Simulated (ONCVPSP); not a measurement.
How hard is this plutonium ONCV potential?

ONCVPSP 4.0.1 input, shortened (lines: element, Z, core and valence counts, functional; n l f; lmax; l rc ep ncon nbas qcut; lloc lpopt rc5 dvloc0; l nproj debl; icmod fcfact rcfact), LDA (Perdew-Zunger), scalar-relativistic:

```
  Pu 94.00   14    4        3      upf
    1    0    2.00
    2    0    2.00
    2    1    6.00
    3    0    2.00
    3    1    6.00
    3    2   10.00
    4    0    2.00
    4    1    6.00
    4    2   10.00
    4    3   14.00
    5    0    2.00
    5    1    6.00
    5    2   10.00
    6    0    2.00
    5    3    6.00
    6    1    6.00
    7    0    1.00
    7    1    1.00
    3
    0    3.45    0.00    5   10    1.90
    1    2.80    0.00    4    8    6.20
    2    3.30    0.38    5    9    3.50
    3    1.45    0.00    4    8   11.50
    4    5    1.10    4.00
    0    3    1.20
    1    2    2.10
    2    1    3.50
    3    2    1.90
    1    0.35    0.00
```

In the d channel the program set the typed energies aside and used -0.097 Ha.

Q: For each optimised wave give the share of its norm inside rc, the residual kinetic energy above qcut (Ha) and the cutoffs (Ha) for errors of 10, 1, 0.1 and 0.01 mHa per electron.

A:

```json
{"wave": "7s", "norm inside rc": "0.396", "residual KE": "1.3e-03", "10 mHa": "1.1", "1 mHa": "1.9", "0.1 mHa": "8.1", "0.01 mHa": "21.8"}
{"wave": "s projector 2", "norm inside rc": "0.172", "residual KE": "8.7e-02", "10 mHa": "3.2", "1 mHa": "8.1", "0.1 mHa": "17.6", "0.01 mHa": "25.1"}
{"wave": "s projector 3", "norm inside rc": "0.199", "residual KE": "3.7e-01", "10 mHa": "9.6", "1 mHa": "34.5", "0.1 mHa": "39.4", "0.01 mHa": "43.4"}
{"wave": "6p", "norm inside rc": "0.940", "residual KE": "6.0e-09", "10 mHa": "3.8", "1 mHa": "6.7", "0.1 mHa": "10.9", "0.01 mHa": "13.2"}
{"wave": "7p", "norm inside rc": "0.038", "residual KE": "9.5e-10", "10 mHa": "2.5", "1 mHa": "4.0", "0.1 mHa": "9.2", "0.01 mHa": "12.5"}
{"wave": "d projector 1", "norm inside rc": "0.573", "residual KE": "5.3e-05", "10 mHa": "3.4", "1 mHa": "4.7", "0.1 mHa": "5.8", "0.01 mHa": "11.8"}
{"wave": "5f", "norm inside rc": "0.625", "residual KE": "2.7e-06", "10 mHa": "42.4", "1 mHa": "50.9", "0.1 mHa": "57.5", "0.01 mHa": "62.9"}
{"wave": "f projector 2", "norm inside rc": "0.166", "residual KE": "6.2e-06", "10 mHa": "43.1", "1 mHa": "52.2", "0.1 mHa": "59.3", "0.01 mHa": "65.0"}
```

The occupied waves need 51 Ha and 58 Ha for 1 and 0.1 mHa. Note: ghosts flagged at negative energy: s at -198.4 eV, p at -18.5 eV; GHOST(+) flagged for d at 15.4 eV, s at 29.2 eV. A true bound ghost makes a file unfit for plane-wave use.

Time and hardware: the ONCVPSP run behind this took 14 s (wall time) on one thread (processor not recorded).
